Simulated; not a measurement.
Reactions of `O[SiH](O)O[SiH2]F`.

Gas-phase electronic energies from the program, PBE0-D4/def2-TZVP geometries. CCSD(T)/CBS adds triple-zeta CCSD(T) − MP2 to the extrapolated MP2 energy (def2 sets, frozen cores). This one scheme is used for every species. For Br outer-core shells are correlated without core-valence functions, which leaves a few kJ/mol of doubt a bond. Scalar relativity is left out up to krypton. Each species was taken in one conformer, which may not be the lowest.

```
                                                                                   reaction  CCSD/CBS(def2) (kcal/mol)
                                      `O[SiH](O)O[SiH2]F` + H₂O → `O[SiH](O)O` + `O[SiH2]F`                        4.7
            `O[SiH](O)O[SiH2]F` + `[SiH3]N[SiH3]` → `F[SiH2]N([SiH3])[SiH3]` + `O[SiH](O)O`                       12.3
`O[SiH](O)O[SiH2]F` + `O[SiH](O)C[SiH](O)Cl` → `O[SiH](O)C[SiH2]F` + `O[SiH](O)O[SiH](O)Cl`                        2.3
                            `O[SiH](O)O[SiH2]F` + silanol → `O[SiH2][SiH](O)O` + `O[SiH2]F`                       38.0
                           `O[SiH](O)O[SiH2]F` + `C=CCBr` → `O[SiH2]O[SiH2]F` + `O/C=C\CBr`                       45.3
                `O[SiH](O)O[SiH2]F` + `N[Si](F)(F)F` → `O[SiH](O)N[Si](F)(F)F` + `O[SiH2]F`                       13.3
                                   `O[SiH](O)O[SiH2]F` + CH₃SH → `CS[SiH](O)O` + `O[SiH2]F`                       17.6
                  `O[SiH](O)O[SiH2]F` + `CN[SiH2]Cl` → `CN([SiH2]F)[SiH2]Cl` + `O[SiH](O)O`                       13.9
                                        `O[SiH](O)O[SiH2]F` + H₂ → `O[SiH](O)O[SiH3]` + H–F                       31.6
                        `O[SiH](O)O[SiH2]F` + `O[SiH2]S` → `O[SiH2]S[SiH2]F` + `O[SiH](O)O`                       14.5
```

Question: Give the CCSD(T)/CBS values in the same order. (An estimate is asked.)

Answer: The calculation gave: 4.6, 11.4, 2.5, 36.9, 44.7, 12.6, 16.5, 13.0, 31.8, 13.4 kcal/mol.

Largest T1 diagnostic: 0.012, for `O[SiH2][SiH](O)O`.

Wall times of runs on species here (2 to 14 atoms): PBE0-D4/def2-TZVP relaxation (25 runs), 0.15 s to 2.9 min each on 2 to 4 threads, plus one NVIDIA H100 GPU for 5 of the runs; PBE0-D4/def2-TZVP vibrational analysis (18 runs), 0.15 s to 4.2 min each on 2 to 4 threads, plus one NVIDIA H100 GPU for one of the runs. They ran on various AMD EPYC, Arm Neoverse and Intel Xeon processors (where recorded). Some hosts and some GPUs were shared, and the program was a development build.
